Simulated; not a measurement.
`F[SiH2][TeH]` + `O[SiH2]F` → `F[SiH2]O[SiH2]F` + H₂Te at 400 K and 1 bar (ligand exchange at the Si–Te bond).

Computed with an electronic-structure code on PBE0-D4/def2-TZVP structures; ΔE is electronic, products minus reactants. CCSD(T)/CBS adds triple-zeta CCSD(T) − MP2 to the extrapolated MP2 energy (def2 sets, frozen cores). def2 core potentials past Kr. For Te outer-core shells are correlated without core-valence functions, which leaves a few kJ/mol of doubt a bond. Each species was taken in one conformer, which may not be the lowest.

```tsv
species	CCSD(T)/CBS energy (Eh)	H − E (kJ/mol)	S (J/(mol·K))
`F[SiH2][TeH]`	-658.47489	94.9	340.0
`O[SiH2]F`	-465.96250	110.6	297.0
`F[SiH2]O[SiH2]F`	-855.55265	152.9	397.1
H₂Te	-268.91024	45.0	239.1
```

H − E and S are ideal-gas, rigid-rotor, harmonic terms from PBE0-D4/def2-TZVP, for one conformer and one mirror image of each species. 1 Eh = 2625.50 kJ/mol, R = 8.31446 J/(mol·K).

Problem. By hand: ΔE, ΔH, ΔS and ΔG.

Solution. ΔE = (-855.55265) + (-268.91024) − (-658.47489) − (-465.96250) = -0.02550 Eh = -67.0 kJ/mol. Δ(H − E) = 152.9 + 45.0 − 94.9 − 110.6 = -7.6, so ΔH = -74.6 kJ/mol. ΔS = 397.1 + 239.1 − 340.0 − 297.0 = -0.8 J/(mol·K). ΔG = -74.6 − 400 × (-0.8)/1000 = -74.3 kJ/mol.

Problem. By hand: the equilibrium constant, and the temperature at which ΔG would vanish if ΔH and ΔS stayed fixed.

Solution. log₁₀ K = −ΔG/(RT ln 10) = 9.7. ΔG = 0 at ΔH/ΔS = 93250 K, far beyond where these terms or the molecules hold.

The number of gas molecules stays the same, so ΔS is small and ΔH decides. A doubt of 5 kJ/mol in ΔE shifts log₁₀ K by 0.7 here. Other conformers and mirror images would add mixing entropy, several J/(mol·K) or more a flexible species. Modes under 60 cm⁻¹, often nearly free rotors, make the harmonic entropy too high. These are equilibria of isolated gas molecules and say nothing of rates. Largest T1 diagnostic: 0.012 (customary marks: 0.02 for closed shells, 0.045 for open ones).

Wall times of runs on species here (3 to 9 atoms): PBE0-D4/def2-TZVP relaxation (4 runs), 1.4 to 38 s each; PBE0-D4/def2-TZVP vibrational analysis (4 runs), 1.5 s to 2.6 min each. They ran on 2 to 4 threads of Arm Neoverse V2 (where recorded). Some hosts were shared, and the program was a development build.
